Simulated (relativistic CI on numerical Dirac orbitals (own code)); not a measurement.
**Ts CVIII: computed level list**

Computed by Dirac-Coulomb-Breit CI, orbitals from a KLI potential per configuration, QED by a radiative potential, unscaled Slater integrals (own radial code, finite nucleus).

Configurations in the expansion (outside the closed core 1s2): 2s2 2p6, 2s2 2p5 3s, 2s2 2p5 3p, 2s2 2p5 3d, 2s 2p6 3s, 2s2 2p5 4s, 2s2 2p4 3s2, 2s2 2p5 4p, 2s2 2p5 4d, 2s 2p6 3p, 2s2 2p5 4f, 2s2 2p4 3s 3p, 2s 2p6 3d, 2s2 2p5 5s, 2s2 2p4 3s 3d, 2s2 2p5 5p, 2s2 2p4 3p2, 2s2 2p5 5d, 2s2 2p5 5f, 2s2 2p5 5g, 2s2 2p4 3p 3d, 2s2 2p4 3d2, 2s 2p5 3s2, 2s 2p6 4s, 2s 2p5 3s 3p, 2s 2p6 4p, 2s 2p6 4d, 2s 2p6 4f, 2s 2p5 3s 3d, 2s 2p5 3p2, 2s 2p5 3p 3d, 2s 2p6 5s, 2s 2p6 5p, 2s 2p6 5d, 2s 2p6 5f, 2s 2p6 5g. Levels of other configurations are missing.

```tsv
No.	Configuration	Term	J	E (eV)	%	Next component (%)	jj configuration (%)
1	2s2 2p6	1S	0	0.0	100		closed (100)
2	2s2 2p5 3s	3P°	2	19449.4	100		2p3/2^3 3s (100)
3	2s2 2p5 3s	1P°	1	19468.5	67	33 3P°	2p3/2^3 3s (100)
4	2s2 2p5 3p	3D	2	19722.4	50	33 1D	2p3/2^3 3p1/2 (100)
5	2s2 2p5 3p	3P	1	19726.2	50	30 3S	2p3/2^3 3p1/2 (100)
6	2s2 2p5 3p	3D	3	23755.5	100		2p3/2^3 3p3/2 (100)
7	2s2 2p5 3p	1P	1	23758.6	56	37 3S	2p3/2^3 3p3/2 (100)
8	2s2 2p5 3p	3P	2	23783.8	67	33 1D	2p3/2^3 3p3/2 (100)
9	2s2 2p5 3p	1S	0	23899.1	66	34 3P	2p3/2^3 3p3/2 (100)
10	2s2 2p5 3d	3P°	0	24045.2	100		2p3/2^3 3d3/2 (100)
11	2s2 2p5 3d	3F°	3	24047.4	53	40 1F°	2p3/2^3 3d3/2 (100)
12	2s2 2p5 3d	3P°	1	24057.6	56	38 3D°	2p3/2^3 3d3/2 (100)
13	2s2 2p5 3d	3D°	2	24071.1	54	20 1D°	2p3/2^3 3d3/2 (100)
14	2s2 2p5 3d	3F°	4	24744.9	100		2p3/2^3 3d5/2 (100)
15	2s2 2p5 3d	1D°	2	24762.4	47	42 3P°	2p3/2^3 3d5/2 (100)
16	2s2 2p5 3d	3D°	3	24778.9	71	27 1F°	2p3/2^3 3d5/2 (100)
17	2s2 2p5 3d	1P°	1	24822.7	61	27 3P°	2p3/2^3 3d5/2 (100)
18	2s2 2p5 4s	3P°	2	30460.2	100		2p3/2^3 4s (100)
19	2s2 2p5 4s	1P°	1	30466.2	67	33 3P°	2p3/2^3 4s (100)
20	2s2 2p5 4p	3D	2	30567.6	50	33 1D	2p3/2^3 4p1/2 (100)
21	2s2 2p5 4p	3P	1	30569.3	50	30 3S	2p3/2^3 4p1/2 (100)
22	2s2 2p5 4p	3D	3	32206.6	100		2p3/2^3 4p3/2 (100)
23	2s2 2p5 4p	1P	1	32207.8	56	37 3S	2p3/2^3 4p3/2 (100)
24	2s2 2p5 4p	3P	2	32217.4	67	33 1D	2p3/2^3 4p3/2 (100)
25	2s2 2p5 4p	1S	0	32252.6	66	33 3P	2p3/2^3 4p3/2 (100)
26	2s2 2p5 4d	3P°	0	32316.2	100		2p3/2^3 4d3/2 (100)
27	2s2 2p5 4d	3F°	3	32316.8	53	40 1F°	2p3/2^3 4d3/2 (100)
28	2s2 2p5 4d	3P°	1	32320.5	56	39 3D°	2p3/2^3 4d3/2 (100)
29	2s2 2p5 4d	3D°	2	32325.5	54	20 1D°	2p3/2^3 4d3/2 (100)
30	2s2 2p5 4d	3F°	4	32618.6	100		2p3/2^3 4d5/2 (100)
31	2s2 2p5 4d	1D°	2	32625.2	47	42 3P°	2p3/2^3 4d5/2 (100)
32	2s2 2p5 4d	3D°	3	32631.5	71	27 1F°	2p3/2^3 4d5/2 (100)
33	2s2 2p5 4d	1P°	1	32647.3	61	27 3P°	2p3/2^3 4d5/2 (100)
34	2s2 2p5 4f	3G	4	32668.8	53	43 1G	2p3/2^3 4f5/2 (100)
35	2s2 2p5 4f	3D	1	32671.1	100		2p3/2^3 4f5/2 (100)
36	2s2 2p5 4f	3F	2	32674.7	50	41 3D	2p3/2^3 4f5/2 (100)
37	2s2 2p5 4f	3F	3	32676.2	50	24 1F	2p3/2^3 4f5/2 (100)
38	2s2 2p5 4f	3G	5	32803.9	100		2p3/2^3 4f7/2 (100)
39	2s2 2p5 4f	1D	2	32808.7	58	37 3D	2p3/2^3 4f7/2 (100)
40	2s2 2p5 4f	1F	3	32809.6	43	41 3D	2p3/2^3 4f7/2 (100)
41	2s2 2p5 4f	3F	4	32811.0	72	23 1G	2p3/2^3 4f7/2 (100)
42	2s2 2p5 3s	3P°	1	33680.0	67	33 1P°	2p1/2 2p3/2^4 3s (100)
43	2s2 2p5 3s	3P°	0	33680.6	100		2p1/2 2p3/2^4 3s (100)
44	2s2 2p5 3p	3D	1	33921.9	74	22 1P	2p1/2 2p3/2^4 3p1/2 (100)
45	2s2 2p5 3p	3P	0	34067.5	65	34 1S	2p1/2 2p3/2^4 3p1/2 (99)
46	2s 2p6 3s	3S	1	34536.5	100		2s 3s (100)
47	2s 2p6 3s	1S	0	34638.1	99	1 2s2 2p5 3p 3P	2s 3s (99)
48	2s 2p6 3p	3P°	1	34806.2	67	33 1P°	2s 3p1/2 (100)
49	2s 2p6 3p	3P°	0	34818.2	100		2s 3p1/2 (100)
50	2s2 2p5 5s	3P°	2	35224.1	100		2p3/2^3 5s (100)
51	2s2 2p5 5s	1P°	1	35227.1	67	33 3P°	2p3/2^3 5s (100)
52	2s2 2p5 5p	3D	2	35276.4	50	33 1D	2p3/2^3 5p1/2 (100)
53	2s2 2p5 5p	3P	1	35277.3	50	30 3S	2p3/2^3 5p1/2 (100)
54	2s2 2p5 5p	3D	3	36091.3	100		2p3/2^3 5p3/2 (100)
55	2s2 2p5 5p	1P	1	36092.2	56	37 3S	2p3/2^3 5p3/2 (100)
56	2s2 2p5 5p	3P	2	36096.6	67	33 1D	2p3/2^3 5p3/2 (100)
57	2s2 2p5 5p	1S	0	36114.8	67	33 3P	2p3/2^3 5p3/2 (100)
58	2s2 2p5 5d	3P°	0	36144.7	100		2p3/2^3 5d3/2 (100)
59	2s2 2p5 5d	3F°	3	36144.9	53	40 1F°	2p3/2^3 5d3/2 (100)
60	2s2 2p5 5d	3P°	1	36146.7	56	39 3D°	2p3/2^3 5d3/2 (100)
61	2s2 2p5 5d	3D°	2	36149.1	54	20 1D°	2p3/2^3 5d3/2 (100)
62	2s2 2p5 5d	3F°	4	36300.3	100		2p3/2^3 5d5/2 (100)
63	2s2 2p5 5d	1D°	2	36303.5	47	42 3P°	2p3/2^3 5d5/2 (100)
64	2s2 2p5 5d	3D°	3	36306.6	71	27 1F°	2p3/2^3 5d5/2 (100)
65	2s2 2p5 5d	1P°	1	36314.1	61	28 3P°	2p3/2^3 5d5/2 (100)
66	2s2 2p5 5f	3G	4	36325.6	53	43 1G	2p3/2^3 5f5/2 (100)
67	2s2 2p5 5f	3D	1	36326.7	100		2p3/2^3 5f5/2 (100)
68	2s2 2p5 5f	3F	2	36328.5	50	41 3D	2p3/2^3 5f5/2 (100)
69	2s2 2p5 5f	3F	3	36329.3	50	24 1F	2p3/2^3 5f5/2 (100)
70	2s2 2p5 5f	3G	5	36395.2	100		2p3/2^3 5f7/2 (100)
```

Energies count from the lowest computed level; ° marks odd parity. Filled j subshells are mostly left out of the jj labels.

The mean weight of the leading LS term, summed over parents, in these 70 levels is 71 %, and that of the leading jj configuration (from the same eigenvectors) 100 %, so jj coupling describes them better and the LS labels are nominal.

At this charge energies of transitions that change n are usually good to better than 1 %, and those within a shell (Δn = 0) to a few per cent.

LS names give the leading component of a level, which can be under half, so a name can repeat, a term be missing and a line seem to break the LS rules.

The calculation behind this took 4.9 s of wall time on one thread (processor not recorded).
